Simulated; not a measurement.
Isoelectronic series with 52 electrons, each ion in its NIST ground configuration. All-electron calculation, Dirac Kohn-Sham, LDA (Slater exchange, Perdew-Wang correlation), spin-unpolarised, spherical densities, point nucleus; open shells fill j = l - 1/2 first. Program: a radial shooting solver on a logarithmic mesh with Libxc functionals. Total energies (hartree) and orbital eigenvalues (eV) (* marks an orbital that is empty in some or all of the ions):

ion            configuration  E (hartree)     4f7/2*     5p3/2*      4f5/2     5p1/2*     5s1/2*      4d5/2
Pm9+   [Kr] 4d10 4f3 5s2 5p1   -9998.7847  -135.7482  -136.4351  -136.4074  -141.8805  -162.6222  -259.1160
Dy14+      [Kr] 4d10 4f4 5s2  -12098.1525  -287.9629  -251.8150  -289.3724  -262.2039  -290.0485  -442.9216
Lu19+          [Kr] 4d10 4f6  -14436.2834  -470.6990  -390.5685  -473.1609  -408.1201  -443.2199  -657.5021
Os24+          [Kr] 4d10 4f6  -17022.5493  -715.9522  -566.0258  -720.0940  -594.3951  -637.5060  -934.8803
Tl29+          [Kr] 4d10 4f6  -19870.0111  -1005.260  -770.9296  -1011.738  -814.3773  -865.8633  -1256.463
Rn34+          [Kr] 4d10 4f6  -22995.3744  -1337.840  -1005.258  -1347.453  -1069.258  -1129.561  -1621.819
Pa39+          [Kr] 4d10 4f6  -26419.5533  -1713.214  -1269.147  -1726.919  -1360.711  -1430.368  -2030.760
Cm44+          [Kr] 4d10 4f6  -30169.1806  -2131.058  -1562.836  -2149.982  -1690.948  -1770.614  -2483.218

4f7/2 drops below 5p3/2 between Pm9+ and Dy14+. 4f7/2 drops below 5p1/2 between Pm9+ and Dy14+. 4f7/2 drops below 5s1/2 between Dy14+ and Lu19+. 4f5/2 drops below 5p3/2 between Pm9+ and Dy14+.

Cost: 8 timed runs behind this took 0.18 to 0.22 s of wall time each (median 0.19 s), on one thread (processor not recorded).
